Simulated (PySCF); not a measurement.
Compound: trans-Ti(NHMe2)2F4, C4H14F4N2Ti (singlet state).
SMILES: `C[NH](C)->[Ti]([F])([F])([F])([F])<-[NH](C)C`

The closed-shell ground state was solved at several levels (PySCF, density fitting, gas phase, non-relativistic). Geometry: PBE0-D3(BJ)/def2-SVP; no solvent, vibrations or thermal averaging.

```csv
level,basis functions,HOMO (eV),LUMO (eV),gap (eV),dipole (D)
PBE0/pcSseg-1 (pcSseg-2 on Ti),313,-8.18,-1.55,6.63,0.38
PBE/pcSseg-1 (pcSseg-2 on Ti),313,-6.67,-2.46,4.21,0.34
CAM-B3LYP/def2-SVPD,358,-9.57,-0.66,8.91,0.35
```

**Question.** Estimate the row for B3LYP/pcSseg-1 (pcSseg-2 on Ti), a basis of 313 functions; the other rows only guide the guess.

**Answer.** HOMO -7.94 eV, LUMO -1.85 eV, gap 6.09 eV, dipole 0.37 D.

**Question.** Over all these levels, which gives the widest orbital gap and which the narrowest?

**Answer.** CAM-B3LYP/def2-SVPD (range-separated hybrid) has the widest, 8.91 eV, and PBE/pcSseg-1 (pcSseg-2 on Ti) (GGA) the narrowest, 4.21 eV. Functional and basis both differ between the two, so the spread mixes both effects.

**Question.** In the pcSseg-1 (pcSseg-2 on Ti) basis, how does the gap go with the fixed share of exact exchange?

**Answer.** PBE (0 %) 4.21 eV; B3LYP (20 %) 6.09 eV; PBE0 (25 %) 6.63 eV. Each rise in the share widens the gap here.

**Question.** How far do the dipole and the HOMO energy spread over the levels?

**Answer.** The dipole runs from 0.34 to 0.38 D (mean 0.36 D) and the HOMO from -9.57 to -6.67 eV.

Wall time of the runs with 25 atoms in the input: B3LYP/pcSseg-1 Ti:pcSseg-2 NMR shielding, 39 s; PBE0/pcSseg-1 Ti:pcSseg-2 NMR shielding, 50 s; PBE/pcSseg-1 Ti:pcSseg-2 NMR shielding, 51 s; TDDFT CAM-B3LYP/def2-SVPD, 1.7 min. They ran on 2 threads of AMD EPYC 9R45. Each time covers all that its run computed. The hosts were shared with other jobs, which can slow a run.
